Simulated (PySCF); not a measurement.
Property card for `CC(=O)C(=O)CO[SiH3]`

Compound: C4H8O3Si.
Structure used (GFN2-xTB), in Å, numbered top down from 1:
```xyz
16
C4H8O3Si angstrom
C      3.0896    0.6153    0.3281
C      1.8792    0.1284   -0.3985
O      1.8763   -0.3319   -1.5126
C      0.5705    0.2603    0.4111
O      0.5596    0.7182    1.5221
C     -0.6420   -0.2394   -0.3387
O     -1.7945   -0.1093    0.4109
Si    -3.3245   -0.5000    0.0347
H      3.1962    0.0568    1.2564
H      2.9436    1.6590    0.6003
H      3.9793    0.5030   -0.2847
H     -0.7072    0.3247   -1.2803
H     -0.4556   -1.2878   -0.6133
H     -3.7694    0.2352   -1.1538
H     -3.4349   -1.9326   -0.2587
H     -3.9738   -0.0910    1.2657
```

Structural features include: ketone and Si–H bond.

**GFN2-xTB geometry**

| Item | Value |
| --- | --- |
| Point group of the GFN2-xTB geometry | Cs |
| Rotational constants A, B, C of the GFN2-xTB geometry | 4.669, 0.743, 0.651 GHz |

From CAM-B3LYP/def2-SVPD ground state and vertical TDDFT (core frozen in the response) (PySCF):

| Quantity | Value |
| --- | --- |
| Dipole moment | 0.77 D |
| HOMO energy | -8.80 eV |
| LUMO energy | -1.44 eV |
| HOMO–LUMO gap | 7.36 eV |
| Lowest singlet excitation | 2.87 eV (432 nm, f = 0.000) |
| Strongest line among the 8 lowest singlet transitions | S3 at 5.74 eV (216 nm, f = 0.025) |
| Lowest triplet excitation (Tamm–Dancoff) | 2.33 eV |
| Static isotropic polarisability | 82.0 au |
| Electronic spatial extent ⟨r²⟩ about the centre of nuclear charge | 1686 bohr² |

**PBE0/pcSseg-1 ground state and GIAO shieldings, non-relativistic (PySCF)**

| Property | Result |
| --- | --- |
| Lowest Hirshfeld atomic charge | -0.22 e on O7 |
| Highest Hirshfeld atomic charge | +0.39 e on Si8 |
| 13C chemical shifts (computed TMS as zero) by class | 204.3 (C2), 199.8 (C4), 72.1 (C6), 27.9 (C1) ppm |
| 1H chemical shifts (computed TMS as zero) by class | 5.02 (H12/H13), 4.95 (H14/H15/H16), 2.47 (H9/H10/H11) ppm |
| Isotropic shieldings of nuclei other than C and H, by class | -326 (O5), -322 (O3), 338 (O7), 384 (Si8) ppm |
| Mayer bond orders between heavy atoms | C1–C2 1.03, C2–O3 2.00, C2–C4 0.80, C4–O5 2.05, C4–C6 0.94, C6–O7 0.92, O7–Si8 0.95 |

Monoisotopic mass (most abundant isotopes): 132.0243 u.

In wavenumbers S1 is 23100 cm⁻¹ (1 eV = 8065.54 cm⁻¹). The largest Löwdin shares of the HOMO are 0.28 on O3, 0.28 on O5, 0.11 on C4 and 0.10 on C2. The principal polarisabilities are 64.5, 84.6 and 96.9 au; their mean is the isotropic value.

The structure is a single GFN2-xTB conformer in the gas phase; no vibrational or solvent corrections. GFN2-xTB frequencies show an imaginary mode (35i cm⁻¹), so this geometry is no minimum at that level. NMR classes are plain means over equivalent atoms (diastereotopic ones count apart unless rotation or inversion swaps them), as if these changed places fast; in this geometry the members of some classes differ.

Wall times with 16 atoms in the input: PBE0/pcSseg-1 NMR shielding, 57 s; TDDFT CAM-B3LYP/def2-SVPD, 2.1 min. They ran on one thread of Arm Neoverse N1. This isn't a like-for-like benchmark. The hosts were shared with other jobs.
